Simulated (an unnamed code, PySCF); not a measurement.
Gas-phase reaction (SMILES): [CH3][GeH3] [methylgermane] → [GeH3] (GeH3) + [CH3] (CH3); the C-Ge bond at the site shown breaks (other sites are not compared here).

Each molecule is optimised on its own at B3LYP-D3(BJ)/def2-TZVP (unnamed code). Cores are frozen in the correlated levels unless marked. Open shells are spin-unrestricted. Spin-orbit coupling is left out. The frozen core is the preceding noble-gas configuration, with the filled d and f shells of earlier blocks. Non-relativistic. CBS marks a two-point X^-3 extrapolation of the correlation energy; Hartree-Fock from the larger set. Thermal terms are rigid-rotor harmonic-oscillator values from B3LYP-D3(BJ) frequencies (unnamed code or PySCF) at 298.15 K and 1 atm. 1 Eh = 627.5095 kcal/mol.

```json
[
 {"species": "[CH3][GeH3]", "E, CCSD(T)/CBS(aug-cc-pVTZ,aug-cc-pVQZ) (unnamed code) (Eh)": "-2117.17369", "E, wB97X-V/def2-TZVPD (unnamed code) (Eh)": "-2118.52392", "H - E (Eh)": "0.06456"},
 {"species": "[GeH3] (GeH3)", "E, CCSD(T)/CBS(aug-cc-pVTZ,aug-cc-pVQZ) (unnamed code) (Eh)": "-2077.26302", "E, wB97X-V/def2-TZVPD (unnamed code) (Eh)": "-2078.55203", "H - E (Eh)": "0.02389"},
 {"species": "[CH3] (CH3)", "E, CCSD(T)/CBS(aug-cc-pVTZ,aug-cc-pVQZ) (unnamed code) (Eh)": "-39.77863", "E, wB97X-V/def2-TZVPD (unnamed code) (Eh)": "-39.83594", "H - E (Eh)": "0.03371"}
]
```

Question: Work out ΔE and ΔH at 298.15 K at the first level, then ΔH at the second.

Answer: 
1. ΔE = [(-2077.26302) + (-39.77863)] - [(-2117.17369)] = 0.13204 Eh = 82.9 kcal/mol at CCSD(T)/CBS(aug-cc-pVTZ,aug-cc-pVQZ).
2. The terms H - E add up to -0.00696 Eh, so ΔH = (0.13204 + (-0.00696))×627.5095 = 78.5 kcal/mol.
3. At wB97X-V/def2-TZVPD the same steps give ΔE = 85.3 and ΔH = 80.9 kcal/mol, a shift of +2.4 from the first level.
4. These values are not checked against measurement here, since the tables used lack a sound gas-phase enthalpy of formation for at least one species.
